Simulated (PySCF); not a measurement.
Calculated NMR parameters of C#C[C@@H]1CC[C@@H]2C[C@@H]21

```
Formula                               : C8H10
SMILES                                : C#C[C@@H]1CC[C@@H]2C[C@@H]21
Point group of the computed structure : C1
Degrees of unsaturation               : 4
Carbon signals                        : 8
Proton signals                        : 10
```

Atoms are numbered as in `[CH:1]#[C:2][C@@H:3]1[CH2:4][CH2:5][C@@H:6]2[CH2:7][C@H:8]12`. Hydrogens are named by the atom that carries them. Ha(C4), Ha(C5) are cis to C2 on the ring; Ha(C7) is cis to C3 on the ring; Hb(C4), Hb(C5) are trans to C2 on the ring; Hb(C7) is trans to C3 on the ring.

PySCF 2.14.0 with density-fitted response routines calculation with GFN2-xTB structure and shielding tensors at PBE0/pcSseg-1 (GIAO); a single conformation, no solvent model, no relativistic terms.

Referencing at the same level of theory: 1H (31.72 ppm), 13C (186.93 ppm) vs TMS.

```tsv
carbon	δC, type	δH (multiplicity)	HMBC from (2–3 bonds)	span of the C tensor (ppm)
C1	74.5, CH	1.46 (d)	H(C3)	209
C2	92.3, C	–	H(C3), Hb(C4), H(C8), H(C1), Ha(C4)	308
C3	33.3, CH	2.92 (m)	Hb(C4), Ha(C5), Hb(C5), H(C8), H(C1), Ha(C4), H(C6), Hb(C7), Ha(C7)	39
C4	32.7, CH2	Hb(C4) 1.92 (m); Ha(C4) 1.37 (m)	H(C3), Ha(C5), Hb(C5), H(C8), H(C6)	59
C5	31.8, CH2	Ha(C5) 1.90 (m); Hb(C5) 1.88 (m)	H(C3), Hb(C4), H(C8), Ha(C4), H(C6), Hb(C7), Ha(C7)	44
C6	22.3, CH	1.31 (m)	H(C3), Hb(C4), Ha(C5), Hb(C5), H(C8), Ha(C4), Hb(C7), Ha(C7)	85
C7	7.2, CH2	Ha(C7) 0.38 (m); Hb(C7) 0.39 (m)	H(C3), Ha(C5), Hb(C5), H(C8), H(C6)	49
C8	26.7, CH	1.48 (m)	H(C3), Hb(C4), Ha(C5), Hb(C5), Ha(C4), H(C6), Hb(C7), Ha(C7)	92
```

- Carbon types of the structure: 1 × C, 4 × CH, 3 × CH2, which accounts for all hydrogens.
- δC 92.3: alkyne carbon; sp carbons lie upfield of alkene carbons because the cylindrical π system leaves one tensor component strongly shielded.
- δC 74.5: terminal alkyne carbon; sp carbons lie upfield of alkene carbons because the cylindrical π system leaves one tensor component strongly shielded.
- δC 32.7, 31.8: sp3 CH2 in a ring; a saturated carbon with 2 carbon neighbours and no heteroatom attached.
- δC 26.7, 22.3, 7.2: three-membered-ring carbon; carbons of three-membered rings are unusually shielded.
- δH 1.46: hydrogen on a terminal alkyne carbon; it lies on the axis of the triple bond, in its shielding cone.

Shifts are as computed. Against solution values, carbons near 30 ppm lie about +3 ppm off and those near 130 ppm about +5 ppm. Of 1211 compounds with measured shifts, 218 miss one by over three times the rms of a fit or turn the order of signals round; such compounds aren't used in these exercises. Multiplicities follow the n + 1 count of equivalent neighbours, as no J values were calculated; m marks all less simple cases, F and P coupling included.

The PBE0/pcSseg-1 NMR shielding run behind this (18 atoms in its input) needed 28 s of wall time on one thread (processor not recorded).
